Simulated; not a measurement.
Born–Oppenheimer molecular dynamics of C₃H₁₀ClGa (15 atoms, charge 0, multiplicity 1). It starts at the highest image of a converged band. Of that band: Neighbouring images differ by up to 1.4 eV, so the band resolves the path poorly. A vibrational analysis at the climbing image gives one clearly imaginary mode, 1403i cm⁻¹, and a faint second one (29i cm⁻¹) that may be numerical noise or a soft torsion: probably a first-order saddle point.

Level of theory: RHF/def2-SVP.

```json
{
 "ensemble": "NVE (velocity Verlet)",
 "time step": "0.5 fs",
 "steps asked": "200",
 "starting velocities drawn for": "100 K",
 "seed": "7801"
}
```

First frame:

```xyz
15
Properties=species:S:1:pos:R:3
Ga 0.098 0.288 -0.202
H 0.041 -0.285 1.431
C 1.950 0.274 -0.887
H 2.227 -0.731 -1.215
H 2.054 0.945 -1.743
H 2.653 0.588 -0.115
C -1.687 0.209 -1.069
H -2.331 -0.433 -0.463
H -2.121 1.211 -1.001
C -1.685 -0.267 -2.527
H -2.694 -0.271 -2.946
H -1.074 0.377 -3.165
H -1.294 -1.283 -2.625
Cl -0.022 2.278 1.525
H 0.007 0.771 1.706
```

(1) What does the run give?

(2) What happens to the structure?

(3) How do temperature and energy run in time?

Answers

(1) All steps were run.

```
steps done                                               : 200
time covered                                             : 100 fs
mean temperature over the second half                    : 368 K
spread of the potential energy over the second half      : 4.1 meV per atom
mean potential energy of the second half above the start : -30.0 meV per atom
```

The conserved energy stayed within 0.086 meV per atom of its start (net change -0.031 meV per atom), so the integration is sound. The kinetic energy rose, since the run started high on the potential surface and went downhill. It ends in pieces (C3H9Ga + ClH), so much of that is their flight and rotation, not heat. A run of 0.1 ps of so small a system gives no equilibrium averages. The orbitals stay closed-shell, which can raise the energy where a bond breaks towards radicals; this wasn't checked here.

(2) Between its relaxed ends the band would form Ga1–Cl14, H2–H15 and break Ga1–H2, Cl14–H15. These pairs go: Ga1–Cl14 2.64 → 3.60 Å, H2–H15 1.09 → 3.83 Å, Ga1–H2 1.73 → 1.60 Å, Cl14–H15 1.52 → 1.26 Å. In the last frame they stand as before the step (other bonds may differ from the relaxed reactants and products). It ends as C3H9Ga + ClH. Pairs count as bonded within 1.25 times the sum of covalent radii (0.12 Å more for H–H). Another seed would give other details.

(3) 
| time (fs) | T (K) | potential energy less start (eV) | conserved less start (meV/atom) |
| --- | --- | --- | --- |
| 0 | 100 | 0.000 | 0.00 |
| 8 | 45 | 0.093 | 0.06 |
| 16 | 108 | -0.013 | 0.04 |
| 24 | 209 | -0.183 | 0.01 |
| 32 | 281 | -0.304 | 0.01 |
| 40 | 317 | -0.365 | -0.03 |
| 48 | 287 | -0.314 | 0.03 |
| 56 | 328 | -0.384 | -0.01 |
| 64 | 352 | -0.423 | 0.05 |
| 72 | 400 | -0.504 | -0.02 |
| 80 | 383 | -0.475 | 0.05 |
| 88 | 379 | -0.469 | 0.01 |
| 96 | 328 | -0.383 | 0.05 |

The run took 5.1 min on 4 threads of Arm Neoverse V2 (shared host), peak memory 0.42 GiB.
